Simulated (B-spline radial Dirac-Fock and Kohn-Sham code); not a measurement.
# How the binding energies of Th³⁴⁺ add up

System: thorium as Th³⁴⁺, configuration [Kr] 4d10 4f10; nuclear rms radius 5.7848 fm (A = 232).

Input of the calculation (task.json; shells as n, l, electrons):

```json
{"items": [{
  "Z": 90,
  "q": 34,
  "cfg": [[1, 0, 2], [2, 0, 2], [2, 1, 6], [3, 0, 2], [3, 1, 6], [3, 2, 10], [4, 0, 2], [4, 1, 6], [4, 2, 10], [4, 3, 10]],
  "A": 232,
  "rrms": 5.7848,
  "do": ["binding"]
}]}
```

Launch: `python xray_run.py task.json out`

The computed values come from a radial atomic solver: multi-electron Dirac-Fock with separately optimised hole states, Breit and Lamb-shift corrections added in first order. No correlation. Energies are counted from the vacuum level.

All terms are in eV, carry their sign (relaxation lowers the binding energy) and add up to the binding energy; ⟨r⟩ is the mean radius of the orbital in the initial state.

```csv
subshell,−ε (Koopmans),relaxation,Breit,self-energy,vacuum polarisation,binding energy,⟨r⟩ (bohr)
K (1s),111594.7,-82.24,-444.16,-312.47,75.55,110831.4,0.014
L1 (2s),21786.0,-42.09,-54.95,-50.38,11.69,21650.3,0.058
L2 (2p1/2),21009.3,-47.55,-90.67,-3.93,1.26,20868.4,0.048
L3 (2p3/2),17569.7,-42.09,-49.54,-4.62,-0.34,17473.1,0.057
M1 (3s),6374.7,-17.50,-11.26,-11.93,2.74,6336.7,0.152
M2 (3p1/2),6024.0,-18.85,-18.69,-1.27,0.33,5985.5,0.143
M3 (3p3/2),5223.3,-16.24,-9.72,-1.27,-0.10,5195.9,0.160
M4 (3d3/2),4669.1,-19.35,-8.50,0.70,-0.11,4641.9,0.139
M5 (3d5/2),4505.9,-18.46,-5.76,0.28,-0.10,4481.9,0.144
N1 (4s),2416.3,-3.65,-3.06,-3.35,0.77,2407.0,0.325
N2 (4p1/2),2257.5,-3.81,-4.95,-0.35,0.10,2248.5,0.322
N3 (4p3/2),2035.9,-2.97,-2.44,-0.35,-0.03,2030.1,0.353
N4 (4d3/2),1780.7,-3.25,-1.92,0.17,-0.03,1775.6,0.347
N5 (4d5/2),1738.0,-2.98,-1.22,0.06,-0.03,1733.8,0.356
"N6,7 (4f)",1410.6,-3.56,-0.30,0.12,-0.02,1406.9,0.339
```

For the deepest level, K (1s), the Breit terms make up -0.401 % of the binding energy, QED -0.214 % and orbital relaxation -0.074 %.

Going to the tabulated ground configuration of the next ion removes an electron from N6,7 (4f), computed at 1406.9 eV. NIST lists 1380 ± 70 eV as the ionisation energy of this species (theoretical), -26.87 eV from the computed value, within the stated uncertainty.
